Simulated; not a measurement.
Values are calculated unless marked as measured or tabulated.
Db I, 105 electrons, occupied as [Rn] 5f13 6d3 7s2 7p1 (not the ground configuration).

Level of theory: Dirac Kohn-Sham, PBE, spin-unpolarised, spherical densities, point nucleus; open shells fill j = l - 1/2 first (a radial shooting solver on a logarithmic mesh with Libxc functionals).

Energy parts (eV):
part                       energy
total                 -1082802.45
kinetic                1466913.00
electron-nucleus      -2926194.05
Hartree                 393295.31
exchange-correlation    -16816.72

Orbitals (lengths in bohr, moments of r in powers of bohr):
| orbital | occ. | eigenvalue (eV) | <r^4> | <r> |
|---|---|---|---|---|
| 1s1/2 | 2 | -161822.5 | 9.201e-08 | 0.01100 |
| 2s1/2 | 2 | -31889.32 | 0.00001158 | 0.04529 |
| 2p1/2 | 2 | -30840.72 | 6.329e-06 | 0.03589 |
| 2p3/2 | 4 | -23247.34 | 0.00001576 | 0.04810 |
| 3s1/2 | 2 | -8381.411 | 0.0004138 | 0.1191 |
| 3p1/2 | 2 | -7912.293 | 0.0003427 | 0.1111 |
| 3p3/2 | 4 | -6102.790 | 0.0006628 | 0.1328 |
| 3d3/2 | 4 | -5415.255 | 0.0004050 | 0.1136 |
| 3d5/2 | 6 | -5083.491 | 0.0004824 | 0.1197 |
| 4s1/2 | 2 | -2303.900 | 0.007923 | 0.2564 |
| 4p1/2 | 2 | -2086.184 | 0.007825 | 0.2530 |
| 4p3/2 | 4 | -1584.256 | 0.01391 | 0.2937 |
| 4d3/2 | 4 | -1256.685 | 0.01356 | 0.2862 |
| 4d5/2 | 6 | -1170.809 | 0.01568 | 0.2974 |
| 4f5/2 | 6 | -739.4770 | 0.01373 | 0.2781 |
| 4f7/2 | 8 | -714.9512 | 0.01470 | 0.2834 |
| 5s1/2 | 2 | -558.3608 | 0.1226 | 0.5148 |
| 5p1/2 | 2 | -466.3710 | 0.1389 | 0.5280 |
| 5p3/2 | 4 | -330.5154 | 0.2493 | 0.6112 |
| 5d3/2 | 4 | -199.7719 | 0.3590 | 0.6583 |
| 5d5/2 | 6 | -179.9783 | 0.4222 | 0.6852 |
| 5f5/2 | 6 | -31.7713 | 1.505 | 0.8713 |
| 5f7/2 | 7 | -28.3234 | 1.708 | 0.8952 |
| 6s1/2 | 2 | -89.3823 | 2.601 | 1.100 |
| 6p1/2 | 2 | -59.9272 | 3.885 | 1.203 |
| 6p3/2 | 4 | -36.1338 | 8.634 | 1.460 |
| 6d3/2 | 3 | -5.9343 | 60.54 | 2.182 |
| 6d5/2 | 0 | -4.5046 | 89.88 | 2.377 |
| 7s1/2 | 2 | -7.6881 | 155.0 | 2.966 |
| 7p1/2 | 1 | -2.8908 | 541.5 | 3.909 |
| 7p3/2 | 0 | -1.4070 | 1749 | 5.182 |

The highest occupied level is 7p1/2 at -2.891 eV. The configuration is held as typed, so some empty levels lie below it. Summed over all electrons, <r^2> = 93.48 bohr^2, which gives a Langevin (diamagnetic) susceptibility term of -74 x 10^-6 cm^3/mol. The density falls to 0.001 e/bohr^3 at r = 4.99 bohr.

The run behind this took 0.33 s (wall time) on one thread (processor not recorded).
